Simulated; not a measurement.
**What each rung costs, and what it gives**

The pair of C₂H₇N (SMILES CNC, atoms 1–10) and AlSi₂H₇O₃ (SMILES [SiH3]O[Al](O)O[SiH3], atoms 11–23), both closed shells, in one local arrangement (a lower one may exist), relaxed at PBE0-D4/def2-TZVP:

```tsv
atom	x (Å)	y (Å)	z (Å)
C1	-0.6765	-0.5576	-1.3649
N2	0.4329	-0.1011	-2.1381
C3	0.1901	1.1533	-2.8106
H4	-0.4102	-1.4338	-0.7727
H5	-1.5183	-0.8336	-2.0071
H6	-1.1180	0.2394	-0.7022
H7	1.2632	-0.0388	-1.5649
H8	-0.6124	1.0295	-3.5432
H9	1.0865	1.4637	-3.3493
H10	-0.1038	1.9690	-2.1280
Si11	2.5827	1.2174	0.8558
O12	1.0171	0.8387	0.9955
Al13	-0.5459	0.3262	1.3545
O14	-1.8018	1.4390	1.5594
O15	-0.7961	-1.2497	1.8681
Si16	-1.4785	-2.6282	2.3780
H17	2.7702	2.6919	0.9081
H18	3.0974	0.7300	-0.4571
H19	3.3870	0.5901	1.9373
H20	-1.6963	2.3710	1.3788
H21	-0.5750	-3.3158	3.3382
H22	-2.7812	-2.3694	3.0475
H23	-1.7132	-3.5310	1.2171
```

Interaction energies are counterpoise-corrected; the time is that of the whole pair.

Basis: as named in each row; cores frozen in the correlated methods. B3LYP uses VWN-RPA correlation. Extrapolation: Hartree–Fock as exp(−7.88 √X), correlation as X^−2.97.

Times are rough, for one single point on 11 threads of a shared host (AMD EPYC 7R13), with one NVIDIA H100 (or a share of it) where marked.

The estimate by CCSD(T) at an estimated basis limit (MP2 extrapolated from triple and quadruple zeta, plus CCSD(T) − MP2 in triple zeta) is -6.13 kcal/mol.

```csv
method,basis,time (s),interaction energy (kcal/mol),method less estimate
HF,STO-3G,under 1,6.44,12.57
PBE-D4,STO-3G,under 1,0.81,6.94
SPW92,def2-SVP,under 1,-10.13,-4.00
PBE-D4,def2-SVP,1,-7.38,-1.25
B3LYP-D4,6-31G,1,-5.35,0.78
PBE0-D4,def2-SVP,2,-7.01,-0.88
revPBE-D4,def2-TZVPPD,2 (H100),-7.72,-1.59
BLYP-D4,def2-TZVPPD,2 (H100),-7.00,-0.87
B3LYP-D4,def2-TZVPPD,3 (H100),-7.08,-0.96
CCSD(T),def2-SVP,3 (H100),-1.80,4.33
PBE-D4,def2-TZVPPD,3 (H100),-7.90,-1.77
r2SCAN-D4,def2-TZVPPD,3 (H100),-7.96,-1.83
HSE06-D4,def2-TZVPPD,3 (H100),-7.49,-1.36
PBE0-D4,def2-TZVPPD,3 (H100),-7.63,-1.50
wB97X-V,def2-TZVPPD,4 (H100),-6.53,-0.40
B97M-V,def2-TZVPPD,4 (H100),-7.22,-1.09
B2PLYP,def2-TZVPPD,4 (H100),-2.95,3.18
wB97M-V,def2-TZVPPD,4 (H100),-6.99,-0.86
wB97M-V,def2-SVP,6,-6.09,0.04
MP2,def2-QZVPPD,7 (H100),-5.37,0.76
CCSD(T),def2-TZVPPD,52 (H100),-5.41,0.71
```

T1 diagnostic: at most 0.013.
